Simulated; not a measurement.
All-electron atom: Hs IV in [Rn] 5f14 6d4 7s1. Method: scalar-relativistic Kohn-Sham, BLYP, spin-polarised, spherical densities, finite nucleus; open shells are filled with parallel spins first (spin-orbit coupling, left out, can overturn this in heavy ions); Fermi nuclear charge, rms radius 5.97 fm (estimated from 0.836 A^(1/3) + 0.57 fm); computed with a radial shooting solver on a logarithmic mesh with Libxc functionals.

Normalised radial functions P(r) = r R(r), r in bohr:

r,6s down,7s up,7s down
0.001367,0.1471,0.0600,0.0577
0.001591,0.1560,0.0636,0.0612
0.001853,0.1642,0.0670,0.0644
0.002157,0.1715,0.0699,0.0673
0.002531,0.1775,0.0723,0.0696
0.002946,0.1810,0.0738,0.0710
0.00343,0.1817,0.0741,0.0713
0.003993,0.1788,0.0729,0.0701
0.004686,0.1707,0.0696,0.0670
0.005455,0.1574,0.0642,0.0617
0.006351,0.1376,0.0561,0.0539
0.007393,0.1103,0.0450,0.0433
0.008676,0.0732,0.0298,0.0287
0.0101,0.0298,0.0121,0.0116
0.01176,-0.0207,-0.0085,-0.0082
0.01369,-0.0763,-0.0312,-0.0300
0.01594,-0.1337,-0.0545,-0.0525
0.0187,-0.1903,-0.0776,-0.0747
0.02177,-0.2332,-0.0951,-0.0915
0.02534,-0.2572,-0.1048,-0.1009
0.0295,-0.2535,-0.1033,-0.0994
0.03462,-0.2116,-0.0861,-0.0829
0.04031,-0.1322,-0.0537,-0.0516
0.04693,-0.0182,-0.0071,-0.0069
0.05463,0.1165,0.0478,0.0460
0.06411,0.2529,0.1033,0.0994
0.07463,0.3419,0.1394,0.1341
0.08688,0.3555,0.1445,0.1391
0.1011,0.2696,0.1089,0.1048
0.1187,0.0749,0.0290,0.0279
0.1382,-0.1668,-0.0697,-0.0671
0.1609,-0.3863,-0.1585,-0.1525
0.1873,-0.4924,-0.1998,-0.1923
0.2198,-0.4070,-0.1618,-0.1556
0.2558,-0.1353,-0.0478,-0.0458
0.2978,0.2390,0.1058,0.1020
0.3467,0.5679,0.2356,0.2268
0.4037,0.6971,0.2763,0.2658
0.4737,0.5230,0.1862,0.1786
0.5514,0.0967,-0.0044,-0.0051
0.642,-0.4412,-0.2249,-0.2172
0.7474,-0.9111,-0.3844,-0.3699
0.877,-1.1853,-0.4103,-0.3929
1.021,-1.1951,-0.2785,-0.2634
1.189,-1.0124,-0.0268,-0.0190
1.384,-0.7360,0.2763,0.2733
1.624,-0.4491,0.5640,0.5495
1.89,-0.2410,0.7406,0.7208
2.201,-0.1105,0.7901,0.7751
2.562,-0.0425,0.7186,0.7171
3.007,-0.0126,0.5554,0.5701
3.5,-0.0031,0.3743,0.3977
4.075,-0.0006,0.2162,0.2390
4.744,-0.0001,0.1056,0.1218
5.567,0.0000,0.0405,0.0492
6.48,0.0000,0.0131,0.0168
7.544,0.0000,0.0033,0.0045

6s down: eigenvalue -135.49 eV, 5 radial nodes at r = 0.0111, 0.0479, 0.125, 0.271, 0.567 bohr, <r> = 1.02 bohr, 90 % of the charge inside 1.44 bohr. 7s up: eigenvalue -34.344 eV, 6 radial nodes at r = 0.0111, 0.0479, 0.124, 0.269, 0.550, 1.21 bohr, <r> = 2.36 bohr, 90 % of the charge inside 3.32 bohr. 7s down (empty): eigenvalue -31.985 eV, 6 radial nodes at r = 0.0111, 0.0479, 0.124, 0.269, 0.549, 1.20 bohr, <r> = 2.41 bohr, 90 % of the charge inside 3.42 bohr.

The calculation behind this took 0.52 s of wall time on one thread (processor not recorded).
